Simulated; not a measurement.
Reaction (formal hydrolysis of a Ge–N bond): `C[O][GeH]([NH2])[Cl]` + H₂O → `C[O][GeH]([OH])[Cl]` + NH₃

Program: an electronic-structure code. Geometries: PBE0-D4/def2-TZVP. ΔE: electronic, gas phase. CCSD(T)/CBS adds triple-zeta CCSD(T) − MP2 to the extrapolated MP2 energy (def2 sets, frozen cores). This one scheme is used for every species. Functionals use def2-TZVPP. B3LYP here is the variant with VWN-RPA as its local correlation; programs differ in this. For Ge outer-core shells are correlated without core-valence functions, which leaves a few kJ/mol of doubt a bond. Scalar relativity is left out up to krypton. One conformer a species, not always the lowest.

(1) Is it downhill or uphill in electronic energy at CCSD(T)/CBS, and by how much? (Estimate.)

(2) What do these levels give: PBE0-D4, B3LYP-D4, ωB97X-V, PBE, r2SCAN, PBE0, MP2/def2-TZVPP, CCSD/def2-TZVPP, CCSD(T)/def2-TZVPP, SCS-MP2/def2-QZVPP, HF/CBS(def2), CCSD/CBS(def2)? (An estimate is asked.)

Largest T1 diagnostic among the species: 0.011.

## Answers

(1) The program gave: Downhill: ΔE = -24.8 kJ/mol.

(2) The calculation gave: PBE0-D4 -26.1, B3LYP-D4 -29.6, ωB97X-V -29.6, PBE -29.6, r2SCAN -31.8, PBE0 -27.5, MP2/def2-TZVPP -26.4, CCSD/def2-TZVPP -27.1, CCSD(T)/def2-TZVPP -27.1, SCS-MP2/def2-QZVPP -27.4, HF/CBS(def2) -33.3, CCSD/CBS(def2) -24.8 kJ/mol.

In def2-TZVPP, CCSD(T) changes the Hartree–Fock value by +5.8 kJ/mol (the triples alone add +0.0 kJ/mol) and MP2 changes it by +6.5 kJ/mol.

Wall-clock times of runs on species here (3 to 11 atoms): PBE0-D4/def2-TZVPP single point (4 runs), 0.2 to 6 s each on 2 to 4 threads; PBE0-D4/def2-TZVP relaxation (4 runs), 0.8 to 48 s each on 2 to 4 threads, plus one NVIDIA H100 GPU for one of the runs. They ran on AMD EPYC 7R13 or Intel Xeon Platinum 8259CL (where recorded). Some hosts and some GPUs were shared, so the times are rough. The program was a development build.
